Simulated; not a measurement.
`C[O][Ti]([O]C)([O]C)[O][Si](O)(O)O` + CH₃OH → `C[O][Ti]([O]C)([O]C)[O]C` + orthosilicic acid  (ligand exchange at a Ti–O bond)

Isolated molecules relaxed with PBE0-D4/def2-TZVP; ΔE leaves out vibrations. CBS: MP2 limit from def2 TZ/QZ plus the TZ coupled-cluster correction, frozen cores. This one scheme is used for every species. Functionals use def2-TZVPP. For Ti outer-core shells are correlated without core-valence functions, which leaves a few kJ/mol of doubt a bond. Scalar relativity is left out up to krypton. Each species was taken in one conformer, which may not be the lowest.

```
                             species  PBE-D4 energy (Eh)
`C[O][Ti]([O]C)([O]C)[O][Si](O)(O)O`         -1786.73942
                               CH₃OH          -115.63347
          `C[O][Ti]([O]C)([O]C)[O]C`         -1309.65987
                      `O[Si](O)(O)O`          -592.70641
```

Problem. Work out ΔE.

Solution. ΔE = (-1309.65987) + (-592.70641) − (-1786.73942) − (-115.63347) = 0.00661 Eh = +4.1 kcal/mol. CCSD(T)/CBS gives +5.4 kcal/mol.

Largest T1 diagnostic among the species: 0.021, so the coupled-cluster value is less sure than usual.

From PBE to PBE0 (25 % exact exchange), in def2-TZVPP and without D4, ΔE moves by +0.8 kcal/mol. The D4 term adds +2.1 kcal/mol with B3LYP and +1.4 kcal/mol with PBE0; it sums over pairs of atoms, weighted by their polarisabilities, and B3LYP, whose exchange is more repulsive, gets the larger term.

B3LYP here is the variant with VWN-RPA as its local correlation; programs differ in this.

Wall times of runs on species here (6 to 24 atoms): PBE-D4/def2-TZVPP single point (4 runs), 1.4 to 5 s each on 2 to 11 threads, plus one NVIDIA H100 GPU for 2 of the runs; PBE0-D4/def2-TZVP vibrational analysis (2 runs), 29 s to 4.1 min each on 2 threads. The processor was AMD EPYC 7R13 (where recorded). Some hosts and some GPUs were shared, so the times are rough. The program was a development build.
